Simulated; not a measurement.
System: InH$_{3}$S, charge 0, singlet. InH3S (SMILES [InH2][SH]).
B3LYP-D3(BJ)/def2-TZVP minimum from the program:
```xyz
5

In    -0.3162    -0.4676     0.1493
H      0.4762    -1.6072     1.1586
H     -1.9068    -0.4817    -0.4988
S      1.0510     1.4355    -0.4253
H      0.1066     2.0319    -1.1723
```

Property: atomisation energy (electronic, to ground-state atoms), in kcal/mol. UHF or UKS for unpaired electrons; spin-orbit terms are left out. Correlated methods leave the cores frozen (noble-gas shells, and filled d and f shells in the p block). Past Kr the def2 sets carry scalar-relativistic core potentials. CBS(X,Y): correlation extrapolated as X^-3, Hartree-Fock from the larger set. A bracket is a step between two methods taken in the basis named. Where a partner has so few electrons that a lower coupled-cluster level is exact, that level stands in. Spin-orbit terms, left out, reach several kcal/mol for Br and I, and more for heavier atoms.

CCSD(T)/CBS(def2-TZVPP,def2-QZVPP) + [CCSDT(Q) - CCSD(T)]/def2-TZVPP + [CCSDTQ - CCSDT(Q)]/def2-SVP gives 270.4 kcal/mol.

Q: How far off this value is PBE/def2-TZVPD, in which direction, and how far these levels: r2SCAN/def2-TZVPD, B3LYP/def2-TZVPD, PBE0/def2-TZVPD, wB97M-V/def2-TZVPD, CCSD(T)/CBS(def2-TZVPP,def2-QZVPP)?

A: PBE gives 263.9 kcal/mol, 6.5 kcal/mol below it. Differences of the others: r2SCAN/def2-TZVPD -1.1; B3LYP/def2-TZVPD -8.8; PBE0/def2-TZVPD -7.4; wB97M-V/def2-TZVPD 1.1; CCSD(T)/CBS(def2-TZVPP,def2-QZVPP) -0.2 kcal/mol.
